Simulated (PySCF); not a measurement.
B(F)(Cl)2(OH2) (BCl2FH2O), SMILES FB(Cl)Cl.O (of its parts, which are bonded in the computed structure), neutral, multiplicity 1. Atoms are numbered in the order given.

```xyz
7

B      0.1806     0.1976    -0.1149
F      0.9683     0.9699    -0.8984
Cl     1.0413    -0.7927     1.1079
Cl    -1.1839    -0.6301    -1.0066
O     -0.6666     1.3643     0.7533
H     -1.5718     1.3303     0.3990
H     -0.2875     2.2250     0.5127
```

Geometry optimised at PBE0-D3(BJ)/def2-SVP.

Method: TDA-M06-2X/def2-SVPD run with PySCF.

Vertical excitations. Isolated molecule, no solvent.

Q: Estimate the UV-visible absorptions. (An estimate is asked for; the answer gives what the named calculation found.)

A: 
| state | energy (eV) | λ (nm) | f | main pairs |
|---|---|---|---|---|
| S1 | 7.22 | 172 | 0.010 | HOMO→LUMO 94 % |
| S2 | 7.60 | 163 | 0.002 | HOMO−1→LUMO 91 % |
| S3 | 8.04 | 154 | 0.045 | HOMO−2→LUMO 85 % |
| S4 | 8.18 | 152 | 0.131 | HOMO−3→LUMO 88 % |
| S5 | 8.67 | 143 | 0.049 | HOMO→LUMO+2 55 %, HOMO→LUMO+1 28 % |
| S6 | 8.82 | 141 | 0.001 | HOMO→LUMO+1 43 %, HOMO→LUMO+2 12 %, HOMO→LUMO+4 9 % |
| S7 | 8.98 | 138 | 0.010 | HOMO−1→LUMO+2 31 %, HOMO−4→LUMO 15 %, HOMO−1→LUMO+1 10 %, HOMO→LUMO+2 7 % |
| S8 | 9.05 | 137 | 0.070 | HOMO−1→LUMO+2 22 %, HOMO→LUMO+3 15 %, HOMO−4→LUMO 15 %, HOMO−1→LUMO+1 9 % |
| S9 | 9.10 | 136 | 0.018 | HOMO−4→LUMO 59 % |
| S10 | 9.22 | 135 | 0.005 | HOMO−1→LUMO+1 45 %, HOMO−1→LUMO+4 7 % |
| T1 | 7.18 | 173 | 0 | HOMO→LUMO 92 % |
| T2 | 7.50 | 165 | 0 | HOMO−1→LUMO 83 % |
| T3 | 7.94 | 156 | 0 | HOMO−2→LUMO 55 %, HOMO−3→LUMO 24 %, HOMO−1→LUMO 11 % |
| T4 | 8.03 | 154 | 0 | HOMO−3→LUMO 55 %, HOMO−2→LUMO 26 % |
Triplets are in the Tamm–Dancoff approximation.
